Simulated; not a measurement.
Np LXXXIX, configuration [He] 2s2 2p1. Calculated with a radial shooting solver on a logarithmic mesh with Libxc functionals: scalar-relativistic Kohn-Sham, r2SCAN, spin-polarised, spherical densities, finite nucleus; open shells are filled with parallel spins first (spin-orbit coupling, left out, can overturn this in heavy ions); meta-GGA in the generalised Kohn-Sham scheme; Fermi nuclear charge, rms radius 5.7436 fm.

Normalised radial functions P(r) = r R(r), r in bohr:

r,2s down,2p up,2p down
0.0005383,0.8293,0.0161,0.0161
0.0006627,0.9547,0.0225,0.0225
0.0008225,1.1006,0.0317,0.0317
0.001013,1.2563,0.0442,0.0442
0.001257,1.4329,0.0624,0.0623
0.001547,1.6150,0.0869,0.0868
0.001905,1.8048,0.1208,0.1207
0.002365,2.0025,0.1699,0.1697
0.002911,2.1824,0.2353,0.2350
0.003613,2.3414,0.3288,0.3285
0.004449,2.4455,0.4516,0.4512
0.005521,2.4722,0.6238,0.6232
0.006798,2.3840,0.8439,0.8431
0.00837,2.1449,1.1291,1.1280
0.01039,1.6963,1.5043,1.5028
0.01279,1.0422,1.9458,1.9437
0.01587,0.1274,2.4788,2.4759
0.01954,-0.9430,3.0365,3.0322
0.02406,-2.1071,3.5838,3.5787
0.02986,-3.2486,4.0520,4.0467
0.03677,-4.0755,4.2988,4.2941
0.04563,-4.4407,4.2351,4.2326
0.05618,-4.2070,3.8106,3.8112
0.06917,-3.4533,3.0691,3.0726
0.08585,-2.3667,2.1204,2.1255
0.1057,-1.3518,1.2496,1.2545
0.1312,-0.5913,0.5781,0.5812
0.1615,-0.2001,0.2114,0.2128
0.2005,-0.0451,0.0530,0.0535
0.2468,-0.0070,0.0093,0.0095
0.3039,-0.0006,0.0010,0.0010
0.3771,0.0000,0.0001,0.0001

2s down: eigenvalue -32736 eV, 1 radial node at r = 0.0163 bohr, <r> = 0.0547 bohr, 90 % of the charge inside 0.0851 bohr. 2p up: eigenvalue -29077 eV, 0 radial nodes, <r> = 0.0505 bohr, 90 % of the charge inside 0.0821 bohr. 2p down (empty): eigenvalue -28996 eV, 0 radial nodes, <r> = 0.0505 bohr, 90 % of the charge inside 0.0822 bohr.

Run time: the calculation behind this took 0.08 s (wall time) on one thread (processor not recorded).
